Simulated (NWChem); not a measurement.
```
         SMILES  formula  geometry optimised at
-  ------------  -------  ---------------------
A  [AlH2][AsH2]   AlAsH4          PBE0/def2-SVP
B   [F][Ba][Br]    BaBrF          PBE0/def2-SVP
C   [PH2][SnH3]    SnPH5    PBE-D3(BJ)/def2-SVP
D      ClB(Br)F   BBrClF    PBE-D3(BJ)/def2-SVP
```

Rank by lowest singlet excitation energy, lowest first, as NWChem gives it at PBE/def2-SVPD, full TDDFT; def2 core potentials past Kr.

B (3.41 eV), A (3.88 eV), D (5.27 eV), C (5.59 eV)
